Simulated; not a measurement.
Valence configurations of Pa+ (all share [Rn]). Calculated with a radial shooting solver on a logarithmic mesh with Libxc functionals: scalar-relativistic Kohn-Sham, PBE, spin-polarised, spherical densities, finite nucleus; open shells are filled with parallel spins first (spin-orbit coupling, left out, can overturn this in heavy ions); Fermi nuclear charge, rms radius 5.6995 fm. Energies are relative to 5f2 7s2; eigenvalues in eV for spin up.

| valence | E (eV) | moment (Bohr magnetons) | e(5f) | e(6d) | e(7p) | e(7s) |
|---|---|---|---|---|---|---|
| 5f2 7s2 | 0.000 | 2 | -9.980 | - | - | -9.831 |
| 5f2 6d1 7s1 | 0.338 | 4 | -8.782 | -8.374 | - | -9.621 |
| 5f3 7s1 | 0.638 | 4 | -6.326 | - | - | -8.975 |
| 5f1 6d1 7s2 | 2.082 | 2 | -12.985 | -10.037 | - | -10.525 |
| 5f2 6d1 7s0.5 7p0.5 | 2.349 | 4 | -9.406 | -8.833 | -5.941 | -9.975 |
| 5f1.5 7s2 7p0.5 | 2.630 | 2 | -12.770 | - | -6.550 | -10.903 |
| 5f2 6d1 7p1 | 4.365 | 4 | -10.016 | -9.268 | -6.283 | - |
| 5f1 6d1 7s1 7p1 | 5.519 | 4 | -14.213 | -11.204 | -7.025 | -11.628 |
| 5f1 7s2 7p1 | 6.302 | 2 | -15.662 | - | -7.281 | -11.919 |
| 5f1 7s1 7p2 | 9.972 | 4 | -16.782 | - | -8.070 | -12.877 |

NIST lists [Rn] 5f2 7s2 as the ground configuration; this level of theory agrees among the configurations tried. The energies are those of spherical high-spin densities, not of single terms.

Time and hardware: 10 timed runs behind this took 0.26 to 0.29 s of wall time each (median 0.27 s), on one thread (processor not recorded).
